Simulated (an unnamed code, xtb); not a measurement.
Molecule: PbS, net charge 0, singlet state. SMILES: [S]=[Pb]

Atoms: Pb1, S2. Bonds: Pb1-S2.

Optimised bond lengths (Å) and angles (degrees) at several levels: GFN1-xTB with xtb; SVWN5/def2-TZVP with the unnamed code; wB97X-V/def2-TZVP with the unnamed code.

```csv
coordinate,GFN1-xTB,SVWN5/def2-TZVP,wB97X-V/def2-TZVP
Pb1-S2,…,2.284,2.259
```

Task: What belongs in the gaps?

Result: 
- Pb1-S2, GFN1-xTB: 2.332
